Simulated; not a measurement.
All-electron atom: U10+ in [Hg] 6p2. All-electron calculation, scalar-relativistic Kohn-Sham, SCAN, spin-polarised, spherical densities, finite nucleus; open shells are filled with parallel spins first (spin-orbit coupling, left out, can overturn this in heavy ions); meta-GGA in the generalised Kohn-Sham scheme; Fermi nuclear charge, rms radius 5.8571 fm. Program: a radial shooting solver on a logarithmic mesh with Libxc functionals.

Normalised radial functions P(r) = r R(r), r in bohr:

| r | 6s down | 6p up |
|---|---|---|
| 0.001499 | 0.0966 | 0.0051 |
| 0.001731 | 0.1045 | 0.0065 |
| 0.001999 | 0.1126 | 0.0081 |
| 0.002309 | 0.1206 | 0.0102 |
| 0.002645 | 0.1279 | 0.0126 |
| 0.003055 | 0.1350 | 0.0158 |
| 0.003528 | 0.1412 | 0.0197 |
| 0.004074 | 0.1459 | 0.0246 |
| 0.004705 | 0.1486 | 0.0305 |
| 0.005434 | 0.1487 | 0.0378 |
| 0.006275 | 0.1453 | 0.0466 |
| 0.007247 | 0.1376 | 0.0571 |
| 0.00837 | 0.1248 | 0.0695 |
| 0.009666 | 0.1061 | 0.0840 |
| 0.01116 | 0.0808 | 0.1004 |
| 0.01289 | 0.0486 | 0.1187 |
| 0.01489 | 0.0098 | 0.1382 |
| 0.0172 | -0.0347 | 0.1582 |
| 0.01986 | -0.0828 | 0.1771 |
| 0.02293 | -0.1310 | 0.1929 |
| 0.02649 | -0.1747 | 0.2029 |
| 0.03059 | -0.2078 | 0.2036 |
| 0.03533 | -0.2231 | 0.1915 |
| 0.0408 | -0.2138 | 0.1630 |
| 0.04712 | -0.1744 | 0.1156 |
| 0.05398 | -0.1081 | 0.0534 |
| 0.06234 | -0.0107 | -0.0282 |
| 0.072 | 0.1027 | -0.1176 |
| 0.08315 | 0.2121 | -0.2017 |
| 0.09603 | 0.2914 | -0.2627 |
| 0.1109 | 0.3130 | -0.2814 |
| 0.1281 | 0.2571 | -0.2422 |
| 0.1479 | 0.1214 | -0.1400 |
| 0.1708 | -0.0714 | 0.0139 |
| 0.1973 | -0.2701 | 0.1865 |
| 0.2278 | -0.4089 | 0.3306 |
| 0.2631 | -0.4276 | 0.3958 |
| 0.3039 | -0.2970 | 0.3448 |
| 0.3509 | -0.0378 | 0.1730 |
| 0.4053 | 0.2754 | -0.0837 |
| 0.4681 | 0.5376 | -0.3539 |
| 0.5406 | 0.6369 | -0.5423 |
| 0.6243 | 0.5163 | -0.5758 |
| 0.721 | 0.1922 | -0.4228 |
| 0.8327 | -0.2423 | -0.1099 |
| 0.9616 | -0.6652 | 0.2953 |
| 1.102 | -0.9598 | 0.6574 |
| 1.272 | -1.0836 | 0.9192 |
| 1.469 | -0.9998 | 1.0123 |
| 1.697 | -0.7785 | 0.9205 |
| 1.96 | -0.5133 | 0.7066 |
| 2.263 | -0.2846 | 0.4579 |
| 2.614 | -0.1307 | 0.2472 |
| 3.019 | -0.0487 | 0.1095 |
| 3.486 | -0.0144 | 0.0390 |
| 4.026 | -0.0033 | 0.0108 |
| 4.65 | -0.0005 | 0.0023 |

6s down: eigenvalue -172.58 eV, 5 radial nodes at r = 0.0154, 0.0632, 0.162, 0.357, 0.770 bohr, <r> = 1.33 bohr, 90 % of the charge inside 1.85 bohr. 6p up: eigenvalue -143.88 eV, 4 radial nodes at r = 0.0595, 0.169, 0.388, 0.868 bohr, <r> = 1.52 bohr, 90 % of the charge inside 2.11 bohr.

Empty levels of this run are not shown, since the potential may be unsettled where no density lies.

The run behind this needed 0.46 s of wall time on one thread (processor not recorded).
